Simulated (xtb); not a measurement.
AlF3, charge +1, doublet, at a GFN2-xTB geometry (such geometries of metal compounds can be far from the true shape) (a state made from the parent by changing its charge; the spin is typed, not shown lowest).

Input for xtb:
```
$ xtb coord --gfn 2 --chrg 1 --uhf 1 --json

# file coord
$coord
     -0.0000000000       0.0000000000       0.0000000000  al
     -2.6537952902      -1.6517857383       0.0775609364  f
      0.0092656862       2.8884212859      -1.1974881702  f
      2.6445296040      -1.2366355476       1.1199272149  f
$end
```

What does this run give for the total energy, partial charges in atom order?


| Item | Result |
|---|---|
| total energy | -14.8179 Eh |
| partial charges in atom order | Al1 0.77, F2 0.08, F3 0.08, F4 0.08 |
